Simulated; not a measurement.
Question: Am27+, 68 electrons, occupied as [Xe] 4f14. All-electron calculation, Dirac Kohn-Sham, exchange-only PBE, spin-unpolarised, spherical densities, finite nucleus; Fermi nuclear charge, rms radius 5.9048 fm. Program: a radial shooting solver on a logarithmic mesh with Libxc functionals. Some entries of the table are withheld. Estimate them.

orbital  occ.  eigenvalue (eV)  <1/r> (bohr^-1)  r(max) (bohr)
1s1/2       2        -125804.5            129.8       0.007664
2s1/2       2              (1)            33.07        0.04622
2p1/2       2        -23583.98            33.08        0.03266
2p3/2       4        -19088.72            23.66        0.04198
3s1/2       2        -6740.953              (2)         0.1306
3p1/2       2        -6375.441            11.93         0.1206
3p3/2       4        -5328.651            9.429         0.1390
3d3/2       4        -4746.701            9.334         0.1065
3d5/2       6        -4537.808            8.847         0.1114
4s1/2       2              (3)            5.179         0.2895
4p1/2       2        -2086.338              (4)            (5)
4p3/2       4        -1805.220              (6)            (7)
4d3/2       4        -1537.094            4.053         0.3065
4d5/2       6        -1485.378            3.883         0.3163
4f5/2       6        -1132.982            3.646         0.2656
4f7/2       8        -1118.834            3.583         0.2698
5s1/2       2        -992.4783            2.468         0.5814
5p1/2       2        -921.4246              (8)         0.5919
5p3/2       4        -838.1118              (9)         0.6522

Answer: 
(1) 2s1/2 eigenvalue (eV): -24373.39
(2) 3s1/2 <1/r> (bohr^-1): 12.01
(3) 4s1/2 eigenvalue (eV): -2254.248
(4) 4p1/2 <1/r> (bohr^-1): 5.075
(5) 4p1/2 r(max) (bohr): 0.2848
(6) 4p3/2 <1/r> (bohr^-1): 4.221
(7) 4p3/2 r(max) (bohr): 0.3198
(8) 5p1/2 <1/r> (bohr^-1): 2.383
(9) 5p3/2 <1/r> (bohr^-1): 2.089

The calculation behind this took 0.13 s of wall time on one thread (processor not recorded).
